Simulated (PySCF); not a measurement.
Cl5Sb (SMILES [Cl][Sb]([Cl])([Cl])([Cl])[Cl]), singlet, geometry from GFN2-xTB (core potentials on Sb).

PySCF was given this input:
```python
from pyscf import gto, scf, dft

mol = gto.M(
    atom='''
Sb   -0.000000    0.000000   -0.000000
Cl    1.969498   -0.363960   -1.232708
Cl    1.008436   -1.019389    1.912155
Cl   -1.008436    1.019389   -1.912155
Cl   -1.692244   -1.633030    0.021874
Cl   -0.277254    1.996990    1.210834
''',
    basis='def2-svp',
    ecp={'Sb': 'def2-svp'},
    charge=0,
    spin=0,
    verbose=4,
)

mf = dft.RKS(mol)
mf.xc = 'pbe'
mf.grids.atom_grid = (99, 590)
mf.grids.prune = None
mf.kernel()
```

Problem. Estimate the HOMO-LUMO gap that PBE/def2-SVP in PySCF returns for this input.

Solution. 2.06 eV

Problem. What HOMO energy does PBE/def2-SVP give?

Solution. -7.58 eV

Problem. Predict the total energy from PBE/def2-SVP.

Solution. -2539.6874 Eh
